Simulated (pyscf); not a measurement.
cyclic H₄As₂Si (SMILES [SiH2]1[AsH][AsH]1) → H₂Si=As–AsH₂, a rearrangement (singlet surface; As–H, As–Si broken, As–H formed). Structures and frequencies: ωB97X-D3(BJ)/def2-SVP in PySCF. Correlated levels are frozen-core, on RHF or UHF. ΔMP2 is the change of the MP2 total energy from the triple- to the quadruple-zeta basis. Energies in eV from the reactant's lowest minimum found.

Small-basis levels: PySCF, no dispersion term, spherical d functions. 

**Question.** In single points MP2/6-31G*+LANL2DZ puts the saddle at 3.03 eV and the reaction energy at +0.61 eV. Should these be trusted to within a few kcal/mol? Compare with CCSD(T)/def2-TZVPP + ΔMP2(QZVPP).

**Answer.** CCSD(T)/def2-TZVPP + ΔMP2(QZVPP) gives ΔE‡ = 2.62 eV and ΔE = +0.85 eV. MP2/6-31G*+LANL2DZ lies 0.40 eV over it in the barrier and 0.24 eV under it in the reaction energy, so on this step it does not hold to within 0.13 eV. CCSD(T)/def2-TZVPP + ΔMP2(QZVPP) has limits of its own. On the reactant side the descent ends in the cis isomer (both As–H bonds on one side of the ring; no frequency run), 0.08 eV over the lowest minimum found, the trans isomer, and 2.90 eV under the saddle at ωB97X-D3(BJ)/def2-TZVP. At ωB97X-D3(BJ)/def2-TZVP the barrier from the zero used here is 2.98 eV. This is the saddle that the search found; another between the same sides may lie lower. The CCSD(T) − MP2 part came from the unnamed code, without density fitting, on the same reference. The frozen core leaves the outer d or s,p core shells of the metals and heavy elements correlated in the MP2 and CC values, and def2-TZVPP describes them poorly, which can shift differences by a few kcal/mol. In the def2 sets elements up to Kr have no core potential.
